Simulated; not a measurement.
Values are calculated unless marked as measured or tabulated.
Correlation energies from several functionals, in hartree. Species: Ba [Xe] 6s2; Og [Rn] 5f14 6d10 7s2 7p6; Bi [Hg] 6p3; Cs [Xe] 6s1. Code: a radial shooting solver on a logarithmic mesh with Libxc functionals. Model: non-relativistic Kohn-Sham, LDA (Slater exchange, Perdew-Wang correlation), spin-polarised, spherical densities, point nucleus. Every spin shell is full or empty, so the densities are truly spherical. Functionals are evaluated on that one density, not self-consistently.

functional       Ba       Og       Bi       Cs
PW92        -5.3565  -12.886  -8.6279  -5.2582
Wigner      -2.9701  -6.4051  -4.4171  -2.9024
Chachiyo    -5.2882  -12.761  -8.5334  -5.1907
PBE         -3.0077  -7.8570  -5.0904  -2.9546
P86         -3.4216  -8.7833  -5.7209  -3.3554
PW91        -3.2480  -8.3890  -5.4594  -3.1900
AM05        -4.9952  -12.236  -8.1364  -4.9042
OP (B88)    -2.7463  -6.4985  -4.3862  -2.6999
revTPSS     -3.0483  -7.9058  -5.1296  -2.9905
B95         -3.6878  -9.8551  -6.3092  -3.6130
Tao-Mo      -2.9093  -7.7208  -4.9753  -2.8561

Timing: 4 timed runs behind this took 0.36 to 0.53 s of wall time each, on one thread (processor not recorded).
